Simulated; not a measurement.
Reactions of C2H6BFO, SMILES `COCBF`.

Calculated with an electronic-structure code (gas phase, PBE0-D4/def2-TZVP geometries, no zero-point term in ΔE). CCSD(T)/CBS adds triple-zeta CCSD(T) − MP2 to the extrapolated MP2 energy (def2 sets, frozen cores). This one scheme is used for every species, atoms too. Functionals use def2-TZVPP. B3LYP here is the variant with VWN-RPA as its local correlation; programs differ in this. Open shells (•) are unrestricted, without spin–orbit coupling. Spin–orbit coupling would lower the free atoms: a little for B, C, F, O. Bonds to Ge are less sure, by a few kJ/mol each and by 10 to 20 or more in all where they break to atoms, as the def2 sets lack core-valence functions. Scalar relativity is left out up to krypton. Each species was taken in one conformer, which may not be the lowest.

```tsv
reaction	ωB97X-V (kJ/mol)	B3LYP-D4 (kJ/mol)	CCSD(T)/CBS(def2) (kJ/mol)
`COCBF` + CH₃OH → `COBF` + `COC`	-156	-161	-158
`COCBF` → B• + 2 C• + F• + 6 H• + O•	4311	4309	4297
`COCBF` + CH₄ → `CBCOC` + H–F	137	139	130
`COCBF` + `[OH][GeH2][SH]` → `F[BH][GeH2][SH]` + `COCO`	93	91	93
`COCBF` + `S[Si](Cl)(Cl)Cl` → `FB[Si](Cl)(Cl)Cl` + `COCS`	114	111	116
`COCBF` + `C=C(N)[SiH3]` → `C=C([SiH3])NBF` + `COC`	-136	-141	-141
`COCBF` → `COBF` + `[CH2]` (triplet)	256	234	238
`COCBF` + NH₃ → `NCBF` + CH₃OH	-3	-3	-5
`COCBF` + `CC=O` → `CBCOC` + `O=CF`	105	108	113
`COCBF` → `CBC(O)F`	106	109	109
```

Largest T1 diagnostic: 0.016, for `O=CF`.

Wall-clock times of runs on species here (2 to 14 atoms): PBE0-D4/def2-TZVPP single point (21 runs), 0.15 to 4.3 s each on 2 to 4 threads; CCSD(T)/def2-TZVPP single point (21 runs), 0.25 s to 17 min each on 2 to 4 threads, plus one NVIDIA H100 GPU for 2 of the runs. They ran on various AMD EPYC and Arm Neoverse processors (where recorded). Some hosts and some GPUs were shared with other jobs. The program was a development build.
